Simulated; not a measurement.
Correlation energies from several functionals, in hartree. Species: Ra+ [Rn] 7s1; Cn [Rn] 5f14 6d10 7s2; Br2+ [Ar] 3d10 4s2 4p3; La3+ [Xe]; Am [Rn] 5f7 7s2. Method: non-relativistic Kohn-Sham, r2SCAN, spin-polarised, spherical densities, point nucleus; meta-GGA in the generalised Kohn-Sham scheme; computed with a radial shooting solver on a logarithmic mesh with Libxc functionals. Every spin shell is full or empty, so the densities are truly spherical. Functionals are evaluated on that one density, not self-consistently.

functional	Ra+	Cn	Br2+	La3+	Am
PW92	-9.1466	-12.205	-3.0379	-5.3509	-10.015
PZ	-9.1574	-12.223	-3.0319	-5.3518	-10.019
Wigner	-4.6785	-6.0871	-1.6903	-2.9084	-5.0404
Chachiyo	-9.0502	-12.085	-2.9924	-5.2843	-9.9036
P86	-6.0792	-8.2968	-1.8322	-3.4068	-6.7033
AM05	-8.6312	-11.581	-2.8086	-4.9961	-9.4698
OP (B88)	-4.6414	-6.1741	-1.5434	-2.7417	-5.0623
TPSS	-5.4021	-7.4180	-1.6137	-3.0047	-5.9714
SCAN	-5.4345	-7.4713	-1.6139	-2.9884	-6.0365
Tao-Mo	-5.2878	-7.2939	-1.5390	-2.9065	-5.8567

Time and hardware: 5 timed runs behind this took 0.25 to 1.2 s of wall time each (median 0.45 s), on one thread (processor not recorded).
